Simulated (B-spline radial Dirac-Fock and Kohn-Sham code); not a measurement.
Ac⁷⁺: M4-N67N67 lines in intermediate coupling

System: the Ac⁷⁺ ion in the configuration [Xe] 4f14 5d10 6s2 6p2.

Level of theory: multi-electron Dirac-Fock with separately optimised hole states, Breit and Lamb-shift corrections added in first order; an atomic code on a B-spline grid. The two-hole levels come from diagonalising the Coulomb interaction among the jj configurations; intensities are independent-particle Coulomb rates. Kinetic energies are from the vacuum level. The model has no electron correlation. Open outer shells are spectators and are not coupled to the holes.

| kinetic energy (eV) | J | leading jj holes (weight) | leading LS term (weight) | intensity (%) |
| --- | --- | --- | --- | --- |
| 2592.2 | 0 | N6N6 (0.90) | ¹S0 (0.74) | 0.8 |
| 2603.6 | 2 | N6N6 (0.89) | ¹D2 (0.49) | 4.1 |
| 2608.4 | 1 | N6N7 (1.00) | ³P1 (1.00) | 0.5 |
| 2608.5 | 4 | N6N6 (0.98) | ³H4 (0.63) | 20.5 |
| 2609.8 | 6 | N6N7 (0.96) | ¹I6 (0.96) | 50.8 |
| 2611.5 | 2 | N6N7 (0.82) | ³P2 (0.56) | 1.2 |
| 2612.2 | 0 | N7N7 (0.90) | ³P0 (0.74) | 0.0 |
| 2616.0 | 3 | N6N7 (1.00) | ³F3 (1.00) | 2.6 |
| 2616.4 | 4 | N6N7 (0.99) | ³F4 (0.35) | 7.4 |
| 2618.1 | 5 | N6N7 (1.00) | ³H5 (1.00) | 11.1 |
| 2620.0 | 2 | N7N7 (0.92) | ¹D2 (0.51) | 0.2 |
| 2624.7 | 4 | N7N7 (1.00) | ³F4 (0.60) | 0.2 |
| 2626.2 | 6 | N7N7 (0.96) | ³H6 (0.96) | 0.5 |

The strongest line, by its leading LS label ¹I6, lies at 2609.8 eV. The mean weight of the leading component is 0.95 in jj and 0.74 in LS coupling, so jj labels describe these levels better.

Run: 86 s of CPU time on 1 thread of Neoverse-N1 (shared host), peak memory 0.61 GiB.

Values without a named source are computed, but for edge energies of neutral atoms, which are taken from tables.
